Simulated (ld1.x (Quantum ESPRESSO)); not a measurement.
## PBE TM dataset for dysprosium, scalar-relativistic all-electron reference.

- Element: Dy (Z = 66)
- Generator: ld1.x (Quantum ESPRESSO) 7.5
- Type: norm-conserving Troullier–Martins (Kleinman–Bylander form)
- Functional: PBE
- Relativity: scalar-relativistic
- Frozen core: [Kr] 4d10
- Valence charge: 20
- Reference configuration: 4f9.5 5s2 5p6 5d0.5 6s2 6p0
- Partial waves: 5s (bound): rc 1.85 bohr; 5p (bound): rc 2.60 bohr; 5d (bound): rc 2.75 bohr; 4f (bound): rc 0.60 bohr
- Local potential: all-electron potential smoothed inside 0.60 bohr (lloc = -2)
- Core correction: none

Occupied shells without a wave of their own: 6s. They enter only through the test configuration that unscreens the potential.

All-electron outer shells of the reference configuration (PBE, scalar-relativistic, ld1.x):

```csv
shell,level (eV),outermost node (bohr),outermost maximum (bohr)
4p,-295.13,0.28,0.51
4d,-156.44,0.26,0.53
5s,-50.91,0.63,1.16
5p,-26.98,0.67,1.31
4f,-6.06,–,0.53
6s,-4.05,1.56,3.35
5d,-1.76,0.76,2.01
6p,-1.27,1.89,4.64
```

Problem. Does this generation succeed?

Solution. No. ld1.x (Quantum ESPRESSO) 7.5 stopped with "run_pseudo: Errors in PS-KS equation": the pseudo-atom solver did not find the valence states with the expected number of nodes, which is the usual sign of a ghost state. Before that it printed "Warning: n=2, l=0 expected 1 nodes, found 2".

Time and hardware: the run behind this lasted 2 s of wall time on one thread (processor not recorded).
